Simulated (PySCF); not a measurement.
Zero-point energy (kcal/mol) of eight silicon and germanium compounds: PBE-D3(BJ) beside PBE0-D3(BJ), computed with PySCF for isolated molecules in the bases named; differences from unrounded values. The eight are the first of their class met in an unordered collection, after screening for sound electronic states; none was chosen by its value. Each level has its own optimised geometry.

| molecule | basis | PBE0-D3(BJ) | PBE-D3(BJ) | difference |
|---|---|---|---|---|
| Si(H)(Cl)2(OMe) (CH₄Cl₂OSi), SMILES CO[SiH](Cl)Cl | def2-SVP | 34.69 | 33.44 | -1.26 |
| C2H4ClFSi2, SMILES F[Si@H]([SiH2]Cl)C#C | def2-SVP | 31.68 | 30.52 | -1.16 |
| C₃H₄F₂Si, SMILES C#CC([SiH3])(F)F | def2-SVP | 35.07 | 33.64 | -1.44 |
| C₂H₄ClNSi, SMILES C1[Si@@H](CN=1)Cl | def2-SVP | 36.71 | 35.28 | -1.43 |
| Ge(H)(F)(NH2)2 (FGeH₅N₂), SMILES [GeH]([F])([NH2])[NH2] | def2-SVP | 39.15 | 37.80 | -1.36 |
| CH₆ClGeN, SMILES [NH2][Ge@H]([Cl])[CH3] | def2-SVP | 45.33 | 43.83 | -1.50 |
| Si(H)(F)(Br)(OMe) (CH₄BrFOSi), SMILES F[SiH](OC)Br | def2-SVP | 35.07 | 33.78 | -1.28 |
| FH6NOSi2, SMILES N[Si@@](O)(F)[SiH3] | def2-SVP | 43.02 | 41.59 | -1.44 |

PBE-D3(BJ) lies below PBE0-D3(BJ) in 8 and above it in 0 of the eight; the mean signed difference is -1.36 and the largest -1.50 kcal/mol.
